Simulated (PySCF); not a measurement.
## Rn(2+): ionisation energy

Rn(2+) [Xe] 4f14 5d10 6s2 6p4 (3P) → Rn(3+) [Xe] 4f14 5d10 6s2 6p3 (4S), as a difference of total energies. Calculation: PySCF 2.14, in aug-cc-pwCVTZ-DK3 with one added diffuse shell each of s, d, f type (12s10p9d6f1g, 138 functions); scalar relativity by spin-free X2C-1e. Correlated levels: valence: [Xe] 4f14 5d10 frozen; valence and next inner shell: [Kr] 4d10 4f14 frozen. The calculations carry no spin-orbit coupling.

Order these methods by the ionisation energy they give, lowest first.
A. MP2 (valence)
B. MP2 (valence and next inner shell)
C. PBE
D. r2SCAN

A (28.204 eV), B (28.492 eV), D (28.612 eV), C (28.687 eV).

Spin-orbit coupling is strong in these open shells (close to jj coupling). The scalar numbers leave it out and a first-order estimate fails, so it can dominate the gap to the real levels.

For comparison: 29.4 ± 1 eV (semi-empirical (NIST evaluation); NIST Atomic Spectra Database, ionization energies).
